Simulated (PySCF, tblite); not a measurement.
Isomers of C3H7N3OSi2, one GFN2-xTB conformer each. Single-point energies are computed at PBE0/pcSseg-1 (PySCF, gas phase, no added dispersion term), electronic only.

| SMILES | GFN2-xTB relative energy (kJ/mol) |
| --- | --- |
| CO[Si@](N)(C#N)[SiH2]C#N | 228.1 |
| [SiH3]Oc1nncnc1[SiH3] | 0.0 |

Conformers: `[CH3:1][O:2][Si@:3]([NH2:4])([C:5]#[N:6])[SiH2:7][C:8]#[N:9]` with C1–O2–Si3–N4 63°, O2–Si3–N4–H 161° and -54°, O2–Si3–Si7–C8 -157°; `[SiH3:1][O:2][c:3]1[n:4][n:5][cH:6][n:7][c:8]1[SiH3:9]` with Si1–O2–C3–N4 0°.

What does PBE0/pcSseg-1 give for the same structures?

| SMILES | PBE0/pcSseg-1 E (Eh) | PBE0/pcSseg-1 (kJ/mol) | GFN2-xTB (kJ/mol) | point group |
| --- | --- | --- | --- | --- |
| CO[Si@](N)(C#N)[SiH2]C#N | -936.32621 | 0.0 | 228.1 | C1 |
| [SiH3]Oc1nncnc1[SiH3] | -936.25733 | 180.8 | 0.0 | Cs |

GFN2-xTB puts [SiH3]Oc1nncnc1[SiH3] lowest instead. As drawn, the lower has a C≡N group, an N–H bond and an Si–Si bond, which the higher lacks; the higher has an aromatic ring and an N–N linkage, which the lower lacks.

Which frontier levels, dipoles and rotational constants go with these structures?

| SMILES | HOMO (eV, PBE0/pcSseg-1) | LUMO (eV) | dipole (D) | A, B, C (MHz) |
| --- | --- | --- | --- | --- |
| CO[Si@](N)(C#N)[SiH2]C#N | -8.35 | -1.47 | 4.89 | 1619, 738.4, 654.8 |
| [SiH3]Oc1nncnc1[SiH3] | -6.93 | -2.23 | 2.00 | 1532, 1070, 639.3 |

What happens when harmonic zero-point energies from GFN2-xTB frequencies are added?

| SMILES | ZPE (kJ/mol) | electronic (kJ/mol) | with ZPE (kJ/mol) |
| --- | --- | --- | --- |
| CO[Si@](N)(C#N)[SiH2]C#N | 263.2 | 0.0 | 0.0 |
| [SiH3]Oc1nncnc1[SiH3] | 247.9 | 180.8 | 165.5 |

The zero-point energies span 15.3 kJ/mol. The order is unchanged.

Wall time of the runs with 16 atoms in the input: PBE0/pcSseg-1 NMR shielding in PySCF (2 runs), 36 to 71 s each. They ran on one thread of Arm Neoverse N1 or Arm Neoverse V2. Each time covers all that its run computed. The hosts were shared with other jobs.
